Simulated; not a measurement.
Input (RI-MP2/cc-pVQZ):
A basis named .json is the Basis Set Exchange file of that set.

Input:
```yaml
crystal:
  periodic: [false, false, false]
  atoms:
    - {symbol: C, position_ang: [2.34908940, -0.02717239, 0.08801036]}
    - {symbol: C, position_ang: [1.00900185, -0.60929682, -0.10254426]}
    - {symbol: C, position_ang: [-0.10744636, 0.80668131, -0.27229162]}
    - {symbol: C, position_ang: [-1.44869135, 0.20101286, -0.42047962]}
    - {symbol: F, position_ang: [-1.89611827, -0.37915838, 0.72118312]}
    - {symbol: H, position_ang: [2.74478019, 0.49810858, -0.78136650]}
    - {symbol: H, position_ang: [2.46492242, 0.55628337, 0.99929257]}
    - {symbol: H, position_ang: [2.99567040, -0.92984869, 0.20423871]}
    - {symbol: H, position_ang: [0.53518582, -1.07558999, 0.75990524]}
    - {symbol: H, position_ang: [0.84671655, -1.14815609, -1.03188827]}
    - {symbol: H, position_ang: [0.06881950, 1.33341564, 0.66178801]}
    - {symbol: H, position_ang: [0.25604554, 1.33076276, -1.15219576]}
    - {symbol: H, position_ang: [-2.08019745, 1.10107474, -0.64134563]}
    - {symbol: H, position_ang: [-1.57859964, -0.48097471, -1.26524566]}
basis:
  gaussian:
    orbitals: cc-pVQZ
    fitting: {mean_field: def2-universal-jkfit, correlation: cc-pVQZ-RIFIT.json}
total_charge: 1
magnetization: {spin_polarized: true, initial_magnetization: 1}
correlation: {method: mp2, electrons: outside_noble_gas}
```

Output:

```
Functional definition: HF
integrals: 1.22 GiB planned
539 factors; integrals over basis functions are off by at most 4.2e0 eV
1.12 GiB of device memory are held for the factors and their scratch space
mean field: 2.75 GiB planned
mean field evaluation 1: about -6957.6974 eV, gradient 3.4e1 eV
mean field evaluation 2: about -6962.1871 eV, gradient 1.8e1 eV
mean field evaluation 4: about -6963.4659 eV, gradient 1.7e0 eV
mean field evaluation 8: about -6963.5347 eV, gradient 2.5e-3 eV
mean field -6963.53470725 eV, -255.9051804381 hartree, gradient 2.0e-6 eV, S^2 0.761218; 0 other end points of the search recorded, 0 dependent functions left out
5 core orbitals not correlated
1155 factors; their error is unknown
reference -6963.53470725 eV, -255.9051804381 hartree; 16, 15 occupied and 524, 525 virtual orbitals, 1155 factors
second order -26.54700802 eV of doubles, -0.00000000 eV of singles
Total energy: -6990.08171527 eV, -256.8807649886 hartree
```
